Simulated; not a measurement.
trans-Ni(CN)2(CNMe)2 (C6H6N4Ni) was relaxed with PBE-D4 (def2-SVP) in these states: charge +1 doublet, neutral singlet, neutral triplet. The geometries follow in no particular order.

A:

```xyz
17

Ni   -0.003    0.002   -0.002
C     0.756   -1.689   -0.060
N     1.240   -2.773   -0.099
C     1.085    0.538   -1.407
N     1.769    0.876   -2.290
C     2.597    1.281   -3.362
H     3.499    1.782   -2.955
H     2.042    1.989   -4.008
H     2.902    0.392   -3.949
C    -0.759    1.693    0.059
N    -1.248    2.776    0.095
C    -1.089   -0.535    1.405
N    -1.770   -0.873    2.290
C    -2.593   -1.284    3.364
H    -3.560   -1.650    2.961
H    -2.776   -0.424    4.038
H    -2.092   -2.101    3.920
```

B:

```xyz
17

Ni    0.003    0.001    0.004
C    -1.733   -0.669   -0.119
N    -2.830   -1.094   -0.193
C    -0.651    1.685    0.065
N    -1.076    2.780    0.103
C    -1.589    4.090    0.153
H    -1.580    4.537   -0.862
H    -0.968    4.718    0.823
H    -2.633    4.078    0.529
C     1.740    0.670    0.129
N     2.837    1.094    0.215
C     0.656   -1.682   -0.062
N     1.080   -2.778   -0.105
C     1.584   -4.092   -0.161
H     1.715   -4.489    0.866
H     2.567   -4.102   -0.674
H     0.879   -4.748   -0.710
```

C:

```xyz
17

Ni   -0.109   -0.122    0.129
C     1.760    0.241    0.244
N     2.919    0.419    0.382
C    -0.633    1.152    1.419
N    -0.829    2.110    2.076
C    -1.021    3.299    2.809
H    -1.687    3.114    3.676
H    -1.481    4.071    2.160
H    -0.045    3.675    3.178
C    -0.794    0.830   -1.374
N    -1.291    1.391   -2.287
C     0.065   -1.783   -0.750
N     0.310   -2.687   -1.466
C     0.641   -3.720   -2.366
H     1.191   -3.301   -3.233
H    -0.280   -4.217   -2.732
H     1.282   -4.472   -1.864
```

Task: Judge from the bond lengths which geometry belongs to which state (an estimate).

Result: A is the charge +1 doublet (Ni1–C12 1.857 Å, Ni1–C4 1.857 Å, Ni1–C10 1.854 Å); B is the neutral singlet (Ni1–C12 1.807 Å, Ni1–C4 1.807 Å, Ni1–C10 1.865 Å); C is the neutral triplet (Ni1–C12 1.887 Å, Ni1–C4 1.887 Å, Ni1–C10 1.907 Å).

The restricted singlet is unstable towards broken spin symmetry in Hartree–Fock (as tested in another run); at PBE-D4/def2-SVP this wasn't settled. At PBE0-D4/def2-TZVP a singlet lies 1.26 eV below the neutral triplet. The name describes the singlet; other states may take another shape.

Run times: 3 timed runs behind this (PBE-D4/def2-SVP relaxation; inputs of 17 atoms) took 6.5 to 76 s of wall time each, on one NVIDIA H100 GPU, with 2 threads of AMD EPYC 7R13. Launch command: `dft run in.yaml --threads 2 --pin off --events-out ev --progress --plain --max-ram 22528MiB --backend cuda --devices 0, --max-vram 18GiB`. The hosts and some GPUs were shared with other jobs. The program was a development build.
